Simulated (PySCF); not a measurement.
**Structure elucidation problem**

Molecular formula: C$_{9}$H$_{9}$N. Simulated spectra:

1H NMR (300 MHz, computed): δ 7.41 (d, 1H), 7.27 (m, 2H), 7.22 (m, 2H), 6.77 (d, 1H), 6.09 (d, 1H), 4.70 (m, 1H), 4.51 (m, 1H).

13C{1H} NMR (computed): δ 177.3 (C), 151.0 (CH, 2C), 149.3 (CH, 2C), 147.1 (CH2), 122.9 (CH), 58.2 (CH), 51.5 (CH).

Rapidly exchanging positions averaged, gas phase, single conformer, no relativistic terms. Structure optimised with GFN2-xTB; GIAO PBE0/pcSseg-1 shieldings; PySCF 2.14.0 with density-fitted response routines.

Chemical shifts δ = σref − σ; 1H and 13C against TMS, all at this level.

Problem. Which of these isomers gave the spectra?
A. [H]/N=C/C=C1C=CC=CC=C1
B. Cc1c[nH]c2ccccc12
C. C=NC1=C[C@H]2C=C[C@@H]1C=C2
D. C=C/C=C\c1ccncc1
E. C#C/C(C#N)=C\CC(=C)C

Solution. C. 

1. The formula gives 6 degrees of unsaturation (2 rings in the answer).
2. 7 carbon signals for 9 carbons: some carbons are equivalent by symmetry or fast rotation.
3. Carbon types of the structure: 1 × C, 7 × CH, 1 × CH2, which accounts for all hydrogens.
4. δC 177.3: fully substituted alkene carbon.
5. δC 151.0, 149.3, 122.9: alkene CH; the olefinic region.
6. δC 147.1: C=N carbon.
7. δH 7.27, 7.22, 6.09: hydrogen on an alkene CH; olefinic region.
8. δH 4.70, 4.51: hydrogen on an allylic sp3 CH.

The others: C#C/C(C#N)=C\CC(=C)C would give 9 carbon signals, not 7; [H]/N=C/C=C1C=CC=CC=C1 would give 9 carbon signals, not 7; C=C/C=C\c1ccncc1 has carbons computed at 156.0, 150.4, 142.2, 141.3, 137.5, 129.5, 128.6; Cc1c[nH]c2ccccc12 would give 9 carbon signals, not 7.

Shifts are as computed. Against solution values, carbons near 30 ppm lie about +3 ppm off and those near 130 ppm about +5 ppm. Of 1211 compounds with measured shifts, 218 miss one by over three times the rms of a fit or turn the order of signals round; such compounds aren't used in these exercises. No couplings were computed; multiplicities are counted from neighbouring protons, with m where these are inequivalent, close in shift, in a saturated or five-membered ring or joined by F or P, and br s for small geminal =CH2 splittings.

Run times: 5 timed runs behind this (PBE0/pcSseg-1 NMR shielding; inputs of 19 atoms) needed 29 to 63 s of wall time each (median 44 s), on one thread (processor not recorded).
